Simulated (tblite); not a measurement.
A geometry optimisation, step by step.

C₄H₁₀GeO₂Se.
Atom-mapped SMILES: `[CH3:1][O:2][C@H:3]([CH:4]=[O:5])[Se:6][GeH2:7][CH3:8]` (hydrogens: H9, H10, H11 on C1; H12 on C3; H13 on C4; H14, H15 on Ge7; H16, H17, H18 on C8)

Computed with GFN2-xTB (tblite), gas phase: L-BFGS steps from a force-field or distance-geometry start until the largest atomic force falls under 0.01 eV/Å. 7 of its 244 geometries are shown.

Step 0: E = -730.8066 eV, largest atomic force 2.191 eV/Å
```
atom  x, y, z in Å  |  force x, y, z in eV/Å
C1     -3.398   -1.002   -0.034   -2.042  -0.038  -0.792
O2     -2.242   -0.615   -0.680    1.081  -0.042   0.702
C3     -1.292   -0.053    0.201   -1.118   0.572   0.253
C4     -0.941    1.313   -0.316   -1.508  -0.161  -1.271
O5     -1.486    1.680   -1.330    0.872   0.423   0.687
Se6     0.335   -1.083    0.221    0.849  -0.891   0.062
Ge7     2.102    0.488    0.198   -0.518   0.591  -0.188
C8      3.809   -0.396    0.488    0.335  -0.185  -0.378
H9     -4.059   -1.442   -0.839    0.667   0.218   0.740
H10    -3.975   -0.116    0.347    0.503  -0.567   0.031
H11    -3.261   -1.753    0.756    0.125   0.185  -0.084
H12    -1.706   -0.023    1.240    0.342   0.077  -0.452
H13    -0.225    1.913    0.247    0.219   0.154   0.173
H14     2.075    1.175   -1.186    0.004  -0.021   0.416
H15     1.891    1.540    1.305   -0.011  -0.053  -0.241
H16     3.700   -1.451    0.164    0.477   0.637   0.219
H17     4.548    0.164   -0.122   -0.240  -0.680   0.319
H18     4.115   -0.333    1.533   -0.036  -0.220  -0.195
```

Step 40: E = -731.1870 eV, largest atomic force 0.097 eV/Å
```
atom  x, y, z in Å  |  force x, y, z in eV/Å
C1     -3.433   -1.113   -0.009    0.001   0.019  -0.021
O2     -2.258   -0.641   -0.626    0.010   0.010  -0.025
C3     -1.404    0.073    0.175    0.037  -0.043   0.010
C4     -0.970    1.375   -0.399   -0.065   0.026  -0.016
O5     -1.124    1.731   -1.530    0.047   0.007   0.036
Se6     0.359   -0.986    0.312   -0.009   0.025   0.031
Ge7     2.112    0.596    0.225    0.051  -0.071   0.036
C8      3.766   -0.465    0.428    0.040  -0.016  -0.016
H9     -3.952   -1.697   -0.768    0.020  -0.014   0.045
H10    -4.070   -0.276    0.300   -0.005  -0.033   0.033
H11    -3.209   -1.744    0.858    0.005   0.001  -0.031
H12    -1.738    0.166    1.215   -0.046   0.027  -0.026
H13    -0.450    2.005    0.359    0.072   0.020  -0.022
H14     2.099    1.376   -1.066   -0.044  -0.012  -0.048
H15     2.000    1.622    1.334   -0.050   0.014   0.060
H16     3.641   -1.445   -0.032    0.017   0.048  -0.005
H17     4.596    0.044   -0.056    0.006  -0.032  -0.007
H18     4.026   -0.615    1.474   -0.088   0.023  -0.034
```

Step 81: E = -731.3028 eV, largest atomic force 0.105 eV/Å
```
atom  x, y, z in Å  |  force x, y, z in eV/Å
C1     -3.133   -1.295    0.000   -0.052  -0.032   0.029
O2     -2.317   -0.344   -0.645   -0.007  -0.041   0.012
C3     -1.571    0.424    0.189    0.034  -0.070   0.016
C4     -0.917    1.569   -0.491   -0.017   0.014  -0.029
O5     -0.802    1.713   -1.673    0.039   0.011   0.032
Se6     0.069   -0.664    0.923   -0.049   0.003   0.001
Ge7     2.005    0.544    0.329   -0.003   0.099   0.034
C8      3.591   -0.627    0.360   -0.030  -0.002  -0.019
H9     -3.581   -1.902   -0.781    0.016  -0.023  -0.050
H10    -3.927   -0.810    0.579    0.050   0.037   0.036
H11    -2.537   -1.933    0.667    0.003   0.031  -0.041
H12    -2.090    0.726    1.108   -0.001  -0.034   0.011
H13    -0.499    2.298    0.238    0.049   0.021   0.023
H14     1.858    1.183   -1.023   -0.023   0.034  -0.048
H15     2.138    1.652    1.361    0.021   0.007  -0.052
H16     3.540   -1.343   -0.456   -0.016  -0.055   0.025
H17     4.478   -0.015    0.214    0.008  -0.012   0.042
H18     3.687   -1.168    1.298   -0.021   0.011  -0.022
```

Step 122: E = -731.4447 eV, largest atomic force 0.374 eV/Å
```
atom  x, y, z in Å  |  force x, y, z in eV/Å
C1     -2.453   -1.421   -0.195    0.262   0.017   0.141
O2     -1.964   -0.151   -0.584   -0.115   0.113   0.219
C3     -1.615    0.685    0.442   -0.075  -0.133   0.021
C4     -1.062    1.990   -0.015   -0.035  -0.123  -0.105
O5     -0.459    2.136   -1.046    0.157   0.051  -0.075
Se6     0.059    0.044    1.453    0.052   0.171  -0.176
Ge7     1.791    0.451   -0.156   -0.195   0.243  -0.129
C8      3.136   -0.856    0.480    0.071   0.026   0.040
H9     -3.053   -1.822   -1.010    0.041   0.138   0.002
H10    -3.042   -1.367    0.726   -0.126   0.115  -0.088
H11    -1.608   -2.090    0.000    0.037  -0.075  -0.017
H12    -2.374    0.766    1.243    0.138  -0.010  -0.226
H13    -1.182    2.829    0.692   -0.092  -0.110   0.173
H14     1.347    0.256   -1.604    0.048  -0.073   0.364
H15     2.304    1.893   -0.034   -0.205  -0.238   0.042
H16     3.158   -1.692   -0.209    0.052  -0.168   0.061
H17     4.135   -0.431    0.530   -0.020   0.034  -0.051
H18     2.875   -1.215    1.479    0.004   0.023  -0.195
```

Step 162: E = -731.6296 eV, largest atomic force 0.061 eV/Å
```
atom  x, y, z in Å  |  force x, y, z in eV/Å
C1     -2.341   -1.351   -0.214   -0.019   0.003   0.009
O2     -1.716   -0.136   -0.554    0.012   0.008  -0.008
C3     -1.537    0.715    0.497    0.004  -0.011  -0.021
C4     -1.018    2.054    0.117   -0.018  -0.005  -0.031
O5     -0.278    2.265   -0.811   -0.022  -0.023   0.015
Se6     0.072    0.180    1.629    0.020   0.016  -0.012
Ge7     1.607    0.280   -0.187    0.017   0.008   0.029
C8      3.138   -0.847    0.389    0.002  -0.011   0.006
H9     -2.455   -1.911   -1.139    0.018  -0.010   0.013
H10    -3.324   -1.169    0.235   -0.012  -0.014  -0.012
H11    -1.728   -1.919    0.496    0.014  -0.008  -0.013
H12    -2.385    0.752    1.192    0.002   0.009  -0.005
H13    -1.322    2.851    0.816    0.022   0.035   0.045
H14     0.936   -0.270   -1.410   -0.015   0.017  -0.013
H15     2.035    1.711   -0.368    0.001  -0.018  -0.003
H16     3.162   -1.783   -0.162   -0.023  -0.020   0.016
H17     4.081   -0.336    0.220   -0.004   0.021  -0.010
H18     3.066   -1.079    1.449    0.001   0.001  -0.004
```

Step 202: E = -731.6528 eV, largest atomic force 0.056 eV/Å
```
atom  x, y, z in Å  |  force x, y, z in eV/Å
C1     -2.219   -1.369   -0.258   -0.007  -0.007  -0.018
O2     -1.663   -0.111   -0.567   -0.013  -0.007   0.002
C3     -1.547    0.722    0.506   -0.006  -0.009   0.011
C4     -1.052    2.083    0.180   -0.008  -0.008  -0.044
O5     -0.315    2.339   -0.739    0.003   0.017   0.037
Se6     0.055    0.217    1.657    0.015  -0.001   0.017
Ge7     1.578    0.327   -0.167    0.035   0.000  -0.016
C8      3.047   -0.897    0.357    0.010  -0.006   0.003
H9     -2.212   -1.944   -1.180   -0.002  -0.020  -0.020
H10    -3.245   -1.262    0.107   -0.012  -0.001   0.010
H11    -1.619   -1.881    0.504    0.000   0.000  -0.009
H12    -2.414    0.715    1.177   -0.010   0.004   0.011
H13    -1.365    2.844    0.917    0.025   0.017  -0.006
H14     0.898   -0.121   -1.428    0.001  -0.002   0.024
H15     2.070    1.744   -0.271   -0.001   0.004  -0.004
H16     2.774   -1.933    0.174    0.009   0.025  -0.010
H17     3.957   -0.676   -0.195   -0.053  -0.019  -0.003
H18     3.260   -0.792    1.418    0.014   0.013   0.015
```

Step 243: E = -731.6589 eV, largest atomic force 0.008 eV/Å
```
atom  x, y, z in Å  |  force x, y, z in eV/Å
C1     -2.240   -1.365   -0.299    0.001  -0.004  -0.004
O2     -1.676   -0.104   -0.577    0.000   0.003  -0.002
C3     -1.555    0.709    0.511    0.000  -0.006   0.004
C4     -1.050    2.072    0.209   -0.001  -0.005  -0.002
O5     -0.309    2.341   -0.703   -0.001   0.001   0.001
Se6     0.046    0.183    1.663    0.001   0.002   0.000
Ge7     1.583    0.326   -0.147   -0.001   0.000   0.000
C8      3.071   -0.874    0.366    0.002   0.001  -0.001
H9     -2.261   -1.910   -1.239   -0.002   0.002  -0.006
H10    -3.257   -1.260    0.095   -0.005   0.000   0.000
H11    -1.629   -1.910    0.431    0.004  -0.002   0.005
H12    -2.422    0.694    1.183    0.006   0.003   0.005
H13    -1.351    2.821    0.963    0.001   0.006  -0.003
H14     0.905   -0.146   -1.399   -0.003   0.002   0.003
H15     2.055    1.749   -0.264   -0.002  -0.002   0.000
H16     2.733   -1.905    0.429    0.000  -0.004  -0.001
H17     3.873   -0.821   -0.365    0.002  -0.001  -0.002
H18     3.475   -0.593    1.335   -0.003   0.004   0.004
```

Task: Summarise the path.

Result: The energy falls by 82.23 kJ/mol from step 0 to step 243; nine tenths of that is first reached at step 132. It rises by more than 0.2 meV at steps 189, 192, 195, 198 and 201. The largest force goes from 2.191 to 0.008 eV/Å. Among the bonds C3–Se6 changes most, from 1.926 to 2.041 Å; the atoms move by 1.326 Å rms after alignment.

Task: Follow the three bonds and two angles with the largest change from start to end.

Result: 
| step | E above end (kJ/mol) | largest force (eV/Å) | C3–Se6 (Å) | O2–C3 (Å) | Ge7–H14 (Å) | C3–Se6–Ge7 (°) | C4–C3–Se6 (°) |
| --- | --- | --- | --- | --- | --- | --- | --- |
| 0 | 82.23 | 2.191 | 1.926 | 1.412 | 1.546 | 106.0 | 107.0 |
| 11 | 49.36 | 0.127 | 2.030 | 1.376 | 1.512 | 104.0 | 108.2 |
| 21 | 48.19 | 0.093 | 2.041 | 1.376 | 1.514 | 105.1 | 107.0 |
| 32 | 46.72 | 0.111 | 2.058 | 1.375 | 1.509 | 107.1 | 104.6 |
| 42 | 45.20 | 0.096 | 2.060 | 1.371 | 1.512 | 106.8 | 102.4 |
| 53 | 41.87 | 0.193 | 2.084 | 1.361 | 1.514 | 105.7 | 98.7 |
| 63 | 38.43 | 0.226 | 2.089 | 1.357 | 1.507 | 105.9 | 98.6 |
| 74 | 35.43 | 0.120 | 2.094 | 1.359 | 1.506 | 106.5 | 101.7 |
| 85 | 33.84 | 0.078 | 2.090 | 1.358 | 1.506 | 106.5 | 102.6 |
| 95 | 32.07 | 0.092 | 2.086 | 1.357 | 1.506 | 106.4 | 102.3 |
| 106 | 30.91 | 0.123 | 2.083 | 1.355 | 1.507 | 106.9 | 99.8 |
| 116 | 28.26 | 0.257 | 2.077 | 1.359 | 1.507 | 106.4 | 97.0 |
| 127 | 11.20 | 0.373 | 2.047 | 1.363 | 1.515 | 99.5 | 96.4 |
| 137 | 6.51 | 0.171 | 2.042 | 1.359 | 1.503 | 96.1 | 95.1 |
| 148 | 4.41 | 0.090 | 2.041 | 1.362 | 1.498 | 94.0 | 94.8 |
| 158 | 3.09 | 0.060 | 2.041 | 1.364 | 1.504 | 94.3 | 95.5 |
| 169 | 2.60 | 0.046 | 2.042 | 1.365 | 1.501 | 94.4 | 95.5 |
| 180 | 2.35 | 0.034 | 2.041 | 1.363 | 1.501 | 94.3 | 94.8 |
| 190 | 1.67 | 0.059 | 2.038 | 1.365 | 1.499 | 93.4 | 95.9 |
| 201 | 0.96 | 0.376 | 2.038 | 1.363 | 1.501 | 93.4 | 94.7 |
| 211 | 0.31 | 0.054 | 2.040 | 1.364 | 1.499 | 93.3 | 94.9 |
| 222 | 0.13 | 0.025 | 2.040 | 1.364 | 1.499 | 93.2 | 95.0 |
| 232 | 0.07 | 0.018 | 2.041 | 1.364 | 1.499 | 93.3 | 94.8 |
| 243 | 0.00 | 0.008 | 2.041 | 1.363 | 1.500 | 93.5 | 94.8 |

The cost below is that of the whole relaxation. The run took 3.6 s of wall time on Arm Neoverse N1, one thread, on a shared host.
